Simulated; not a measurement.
Reactions of `C[Si](F)(S)S`.

Computed with an electronic-structure code on PBE0-D4/def2-TZVP structures; ΔE is electronic, products minus reactants. CCSD(T)/CBS adds triple-zeta CCSD(T) − MP2 to the extrapolated MP2 energy (def2 sets, frozen cores). This one scheme is used for every species, atoms too. DFT in def2-TZVPP. B3LYP here is the variant with VWN-RPA as its local correlation; programs differ in this. No spin–orbit coupling; open shells (•) take unrestricted orbitals. Spin–orbit coupling would lower the free atoms: a little for C, F, S, Si. One conformer a species, not always the lowest.

```tsv
reaction	B3LYP-D4 (kJ/mol)	r2SCAN-D4 (kJ/mol)	B2PLYP (kJ/mol)	CCSD(T)/CBS(def2) (kJ/mol)
`C[Si](F)(S)S` + H₂ → `F[SiH](S)S` + CH₄	-13	-8	-18	-11
`C[Si](F)(S)S` + H₂ → `C[SiH](F)S` + H₂S	47	54	40	47
`C[Si](F)(S)S` → `[CH2]` (triplet) + `F[SiH](S)S`	486	473	481	493
`C[Si](F)(S)S` → `FC([SiH3])SS`	439	453	452	458
`C[Si](F)(S)S` → C• + F• + 5 H• + 2 S• + Si•	3571	3610	3534	3601
`C[Si](F)(S)S` → `CS[SiH](F)S`	64	69	65	66
`C[Si](F)(S)S` + H₂S → `F[Si](S)(S)S` + CH₄	-60	-61	-58	-57
`C[Si](F)(S)S` + HCl → `C[Si](F)(S)Cl` + H₂S	-40	-39	-42	-39
`C[Si](F)(S)S` + SiH₄ → `C[Si](F)([SiH3])S` + H₂S	68	70	72	71
`C[Si](F)(S)S` → `CF` + `S[Si]S`	357	383	362	377
```

Largest T1 diagnostic: 0.015, for `S[Si]S`.

Wall-clock times of runs on species here (2 to 12 atoms): PBE0-D4/def2-TZVPP single point (16 runs), 0.05 to 7 s each; CCSD(T)/def2-TZVPP single point (16 runs), 0.1 s to 3.6 min each. They ran on 2 to 4 threads of various AMD EPYC and Arm Neoverse processors (where recorded). Some hosts were shared with other jobs. The program was a development build.
